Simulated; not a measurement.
Reaction (ligand exchange at the Al–C bond): `CB[CH2][AlH2]` + HBr → `[AlH2][Br]` + `CBC`

Gas-phase electronic energies from the program, PBE0-D4/def2-TZVP geometries. CCSD(T)/CBS is the MP2 limit (def2-TZVPP, def2-QZVPP) plus CCSD(T) − MP2 in def2-TZVPP, frozen cores. DFT in def2-TZVPP. B3LYP here is the variant with VWN-RPA as its local correlation; programs differ in this. For Br outer-core shells are correlated without core-valence functions, which leaves a few kJ/mol of doubt a bond. Scalar relativity is left out up to krypton. Each species was taken in one conformer, which may not be the lowest.

| level | ΔE (eV) |
| --- | --- |
| LDA (SPW92) | -1.27 |
| ωB97X-V | -1.44 |
| B2PLYP | -1.46 |
| r2SCAN | -1.44 |
| B3LYP | -1.47 |
| r2SCANh | -1.45 |
| CCSD/def2-SVP | -1.45 |
| SCS-MP2/def2-QZVPP | -1.47 |

What does CCSD(T)/CBS give? (Estimate.)

Computed: -1.43 eV. The listed levels differ from it by 0.16, -0.01, -0.03, -0.01, -0.04, -0.02, -0.02, -0.04 eV.

Largest T1 diagnostic among the species: 0.011.

In def2-TZVPP, CCSD(T) changes the Hartree–Fock value by +0.32 eV (the triples alone add +0.04 eV) and MP2 changes it by +0.29 eV. Leaving LDA and LC-ωPBE aside and taking each functional with its dispersion term where it has one, the values, not all of them listed here, spread over 0.21 eV, from BHLYP-D4 to revPBE-D4. LDA lies +0.09 eV from PBE without D4. From PBE to PBE0 (25 % exact exchange), in def2-TZVPP and without D4, ΔE moves by −0.07 eV.

CCSD(T)/CBS has its own doubt, a few kJ/mol and more with outer-core shells, so smaller differences from it don't rank the levels.

Wall-clock times of runs on species here (2 to 12 atoms): LC-wPBE/def2-TZVPP single point (2 runs), 0.55 to 3.1 s each; PBE0-D4/def2-TZVPP single point (4 runs), 0.5 to 3.4 s each; wB97X-V/def2-TZVPP single point (4 runs), 1.1 to 8.5 s each; PBE0-D4/def2-TZVP vibrational analysis (4 runs), 3.5 s to 2.7 min each. They ran on 2 threads of AMD EPYC 7B13 or AMD EPYC 7R13 (where recorded). Some hosts were shared with other jobs. The program was a development build.
